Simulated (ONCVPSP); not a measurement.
## Scattering properties, ONCV potential for Cr

* Element: chromium
* Generator: ONCVPSP 4.0.1
* Type: optimised norm-conserving Vanderbilt (ONCV)
* Functional: PBE
* Relativity: scalar-relativistic
* Frozen core: [Ne]
* Valence charge: 14
* Reference configuration: 3s2 3p6 3d5 4s1
* Partial waves: 3s+4s: rc 1.20 bohr, ncon 4, nbas 7, qcut 11.1 1/bohr, 2 projectors; 3p: rc 1.40 bohr, ncon 3, nbas 8, qcut 8.9 1/bohr, 2 projectors, debl 0.5 Ha; 3d: rc 1.55 bohr, ncon 4, nbas 8, qcut 9.6 1/bohr, 2 projectors, debl 1.1 Ha
* Local potential: polynomial inside 0.75 bohr (lpopt 5, dvloc0 0 Ha)
* Core correction: Teter function, fcfact 5.5, rcfact 1.4

In the p channel the program set the typed energies aside and used -1.670, 0.250 Ha.

The phase is arctan(r·R′/R) of the radial function R(r), unwrapped; energies in Ha, scanned from -4 to 5 Ha. A pole is an energy at which the radial function vanishes at the test radius. The pseudo phase is shifted by a multiple of π to meet the all-electron one at the reference energy, and phase errors are pseudo minus all-electron; the curves can meet again beyond the range given. Levels narrower than the energy grid can be missing from the lists of poles.

| channel | radius (bohr) | reference energy (Ha) | poles, all-electron | poles, pseudo | unbroken range about the reference energy with phases within 0.05 rad | phase error 1 Ha above the reference energy (rad) |
| --- | --- | --- | --- | --- | --- | --- |
| s | 1.22 | -0.15 | -1.05 | -1.05 | the whole range | -0.000 |
| p | 1.42 | -1.67 | -0.82 | -0.82 | the whole range | -0.000 |
| d | 1.58 | -0.11 | 0.63 | 0.63 | the whole range | -0.000 |

Phases in the d channel:

| E (Ha) | all-electron | pseudo |
| --- | --- | --- |
| -3.98 | 1.281 | 1.281 |
| -3.50 | 1.255 | 1.254 |
| -3.02 | 1.220 | 1.220 |
| -2.54 | 1.173 | 1.172 |
| -2.06 | 1.101 | 1.101 |
| -1.58 | 0.978 | 0.978 |
| -1.10 | 0.713 | 0.713 |
| -0.62 | -0.024 | -0.024 |
| -0.14 | -1.028 | -1.028 |
| 0.34 | -1.440 | -1.440 |
| 0.82 | -1.636 | -1.636 |
| 1.30 | -1.785 | -1.785 |
| 1.78 | -1.952 | -1.952 |
| 2.26 | -2.221 | -2.222 |
| 2.74 | -2.778 | -2.784 |
| 3.22 | -3.607 | -3.617 |
| 3.70 | -4.101 | -4.109 |
| 4.18 | -4.329 | -4.334 |
| 4.66 | -4.451 | -4.456 |

The ONCVPSP run behind this needed 2.8 s of wall time on one thread (processor not recorded).
